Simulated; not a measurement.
Program: an electronic-structure code. Geometries: PBE0-D4/def2-TZVP. ΔE: electronic, gas phase. CCSD(T)/CBS is the MP2 limit (def2-TZVPP, def2-QZVPP) plus CCSD(T) − MP2 in def2-TZVPP, frozen cores. This one scheme is used for every species. DFT in def2-TZVPP. B3LYP here is the variant with VWN-RPA as its local correlation; programs differ in this. One conformer a species, not always the lowest.

Consider the formal exchange of groups at a B–N bond: `BBN` + `CCCl` → `BBCCCl` + NH₃.

| level | ΔE (kJ/mol) |
| --- | --- |
| PBE-D4 | 122.9 |
| r2SCAN-D4 | 123.6 |
| ωB97M-V | 126.7 |
| PBE | 126.0 |
| B3LYP | 133.1 |
| HF/def2-QZVPP | 134.1 |
| SCS-MP2/def2-QZVPP | 128.6 |
| HF/CBS(def2) | 134.0 |

Problem. What does CCSD(T)/CBS give? (An estimate is asked.)

Solution. The calculation gave: +124.7 kJ/mol. The listed levels differ from it by -1.8, -1.1, 2.0, 1.3, 8.4, 9.4, 3.9, 9.3 kJ/mol.

Largest T1 diagnostic among the species: 0.013.

In def2-TZVPP, CCSD(T) changes the Hartree–Fock value by −7.2 kJ/mol (the triples alone add −0.5 kJ/mol) and MP2 changes it by −6.4 kJ/mol. The D4 term adds −4.8 kJ/mol with B3LYP and −3.0 kJ/mol with PBE0; it sums over pairs of atoms, weighted by their polarisabilities, and B3LYP, whose exchange is more repulsive, gets the larger term.

CCSD(T)/CBS has its own doubt, a few kJ/mol and more with outer-core shells, so smaller differences from it don't rank the levels.

Wall times of runs on species here (4 to 12 atoms): PBE-D4/def2-TZVPP single point (4 runs), 1.1 to 2.5 s each on 2 to 4 threads; B97M-V/def2-TZVPP single point (3 runs), 1.2 to 7.5 s each on 2 threads; MP2/def2-QZVPP single point (3 runs), 10 to 23 s each on 2 to 4 threads; PBE0-D4/def2-TZVP vibrational analysis (3 runs), 7.5 to 66 s each on 2 threads. They ran on AMD EPYC 7R13 or Arm Neoverse V1. The hosts were shared, and the program was a development build.
